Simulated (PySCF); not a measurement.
# Effect of structural changes

The calculation used TDDFT wB97X-D/def2-SVPD circular dichroism and optical rotation, one conformer, gas phase in PySCF. Geometry: GFN2-xTB.

Each molecule in one low-energy conformer. The parent is C[Si@@H](N)[C@@H]1CCO1.

The molecule is flexible and this is one conformer; a measurement averages over conformers.

(1) How does the specific rotation at 589.3 nm (origin-invariant length gauge) change along this series?
- C[Si@@H](N)[C@@H]1CCO1 (base)
- C[Si@H](N)[C@@H]1CCO1 (diastereomer)

## Answers

(1) 
```csv
molecule,[α]589 (deg dm⁻¹ (g/mL)⁻¹),S1 (eV),"R(S1), velocity form (10⁻⁴⁰ esu² cm²)"
C[Si@@H](N)[C@@H]1CCO1,-58.1,6.40,-7.3
C[Si@H](N)[C@@H]1CCO1,-105.8,6.36,-3.9
```
The specific rotation at 589.3 nm (origin-invariant length gauge) is lowest for C[Si@H](N)[C@@H]1CCO1 and highest for C[Si@@H](N)[C@@H]1CCO1.

Time and hardware: of two timed runs behind this (inputs of 18 atoms), the shorter took 2 min of wall time and the longer 2.1 min, on one thread of Arm Neoverse V1. The hosts were shared with other jobs.
